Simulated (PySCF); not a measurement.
One of the candidates below gave these computed data.

All candidates are C5H9ClOSi.

* Triplet: lowest triplet excitation (Tamm–Dancoff): 3.26 eV [TDA B3LYP/def2-SVPD]
* NMR, other nuclei: isotropic shieldings of nuclei other than C and H, by class: -233 (1 O), 432 (1 Si), 528 (1 Cl) ppm [GIAO PBE0/pcSseg-1]
* UV, strongest line: among the 8 lowest singlet transitions: S2 at 5.07 eV (244 nm, f = 0.179) [TDDFT B3LYP/def2-SVPD]
* 13C NMR: chemical shifts (computed TMS as zero) by class: 182.2 (1 C), 166.4 (1 C), 160.4 (1 C), 35.0 (1 C), 18.9 (1 C) ppm [GIAO PBE0/pcSseg-1]
* Rotational structure: rotational constants A, B, C: 1.979, 1.028, 0.723 GHz [GFN2-xTB]
* 1H NMR: chemical shifts (computed TMS as zero) by class: 7.59 (1 H), 4.21 (3 H), 2.74 (2 H), 1.28 (3 H) ppm [GIAO PBE0/pcSseg-1]

Electronic properties: PySCF, gas phase, density fitting. Levels stand in brackets. One conformer (not necessarily the lowest) at the GFN2-xTB geometry, without solvent, vibrations or thermal averaging. Each NMR value is the plain mean over a class of atoms that symmetry, rotation or inversion makes alike.

Question: Which candidate is it?
A. `C=CCC(=O)[SiH2]CCl`
B. `O=C(Cl)[C@H]1C[C@H]([SiH3])C1`
C. `O=C(/C=C/Cl)CC[SiH3]`
D. `CC/C(=C/[SiH3])C(=O)Cl`
E. `C#C[Si@@H](Cl)[C@@H](C)OC`

Answer: D. It is `CC/C(=C/[SiH3])C(=O)Cl`. Numbering: `[CH3:1][CH2:2]/[C:3](=[CH:4]/[SiH3:5])[C:6](=[O:7])[Cl:8]`. Its formula, C5H9ClOSi, gives 2 degrees of unsaturation: 0 rings and 2 π bonds in the structure found. 5 carbons fall into 5 classes; from least to most shielded: acyl halide carbon [C6] (182.2 ppm), alkene CH carbon [C4] (166.4 ppm), fully substituted alkene carbon [C3] (160.4 ppm), allylic carbon [C2] (35.0 ppm), methyl carbon [C1] (18.9 ppm). Hydrogen classes from least to most shielded: 1 H on an alkene CH carbon, C4 (7.59 ppm), 3 H on an SiH3 silicon, Si5 (4.21 ppm), 2 H on an allylic carbon, C2 (2.74 ppm, a mean of values up to 0.5 ppm apart in this geometry), 3 H on a methyl carbon, C1 (1.28 ppm, a mean of values up to 0.8 ppm apart in this geometry). The other shieldings belong to: -233 ppm, carbonyl oxygen [O7]; 432 ppm, SiH3 silicon [Si5]; 528 ppm, chlorine bonded to C [Cl8]. The optimised geometry has point group C1 and is an asymmetric top.

The others, at the same levels:
- `C#C[Si@@H](Cl)[C@@H](C)OC` fails: its computed 13C shifts are 105.4 (1 C), 87.7 (1 C), 77.9 (1 C), 59.7 (1 C), 16.7 (1 C) ppm, 1H shifts are 5.14 (1 H), 3.50 (3 H), 3.25 (1 H), 2.13 (1 H), 1.45 (3 H) ppm and rotational constant A is 1.770 GHz (against 1.979 GHz).
- `O=C(/C=C/Cl)CC[SiH3]` fails: its computed 13C shifts are 200.5 (1 C), 153.9 (1 C), 136.0 (1 C), 44.5 (1 C), 5.2 (1 C) ppm, 1H shifts are 7.77 (1 H), 6.52 (1 H), 3.92 (3 H), 2.71 (2 H), 0.91 (2 H) ppm and rotational constant A is 4.733 GHz (against 1.979 GHz).
- `O=C(Cl)[C@H]1C[C@H]([SiH3])C1` fails: it has 4 carbon classes against 5; its computed 13C shifts are 186.2 (1 C), 46.4 (1 C), 28.5 (2 C), 8.8 (1 C) ppm, 1H shifts are 3.88 (3 H), 3.48 (1 H), 2.78 (2 H), 2.02 (2 H), 1.73 (1 H) ppm and lowest triplet excitation (Tamm–Dancoff) is 4.62 eV (against 3.26 eV).
- `C=CCC(=O)[SiH2]CCl` fails: its computed 13C shifts are 241.2 (1 C), 138.7 (1 C), 131.3 (1 C), 61.7 (1 C), 28.3 (1 C) ppm, 1H shifts are 5.83 (1 H), 5.75 (1 H), 5.73 (1 H), 4.60 (2 H), 3.41 (2 H), 3.18 (2 H) ppm and lowest triplet excitation (Tamm–Dancoff) is 2.75 eV (against 3.26 eV).

Each candidate is one conformer, not necessarily the lowest. Dipoles, sizes and rotational constants follow the conformer. The torsions of the flexible species, by atom-mapped SMILES:
- `[CH3:1][CH2:2]/[C:3](=[CH:4]/[SiH3:5])[C:6](=[O:7])[Cl:8]`: C1–C2–C3–C4 -98°, C2–C3–C6–O7 -177°
- `[CH:1]#[C:2][Si@@H:3]([Cl:4])[C@@H:5]([CH3:6])[O:7][CH3:8]`: C2–Si3–C5–C6 -16°, Si3–C5–O7–C8 168°
- `[O:1]=[C:2](/[CH:3]=[CH:4]/[Cl:5])[CH2:6][CH2:7][SiH3:8]`: O1–C2–C3–C4 1°, O1–C2–C6–C7 1°, C2–C6–C7–Si8 -68°
- `[O:1]=[C:2]([Cl:3])[C@H:4]1[CH2:5][C@H:6]([SiH3:7])[CH2:8]1`: O1–C2–C4–C5 0°
- `[CH2:1]=[CH:2][CH2:3][C:4](=[O:5])[SiH2:6][CH2:7][Cl:8]`: C1–C2–C3–C4 105°, C2–C3–C4–O5 95°, C3–C4–Si6–C7 171°, C4–Si6–C7–Cl8 178°

Time and hardware: 9 timed runs behind this (inputs of 17 atoms) took 33 s to 2.8 min of wall time each (median 95 s), on one thread of various Arm Neoverse processors (where recorded). Of these: PBE0/pcSseg-1 NMR shielding (5 runs), 33 to 95 s each; TDDFT B3LYP/def2-SVPD (3 runs), 98 s to 2.8 min each. The times give a sense of scale, and aren't a controlled comparison. Some hosts were shared, so the times are rough.
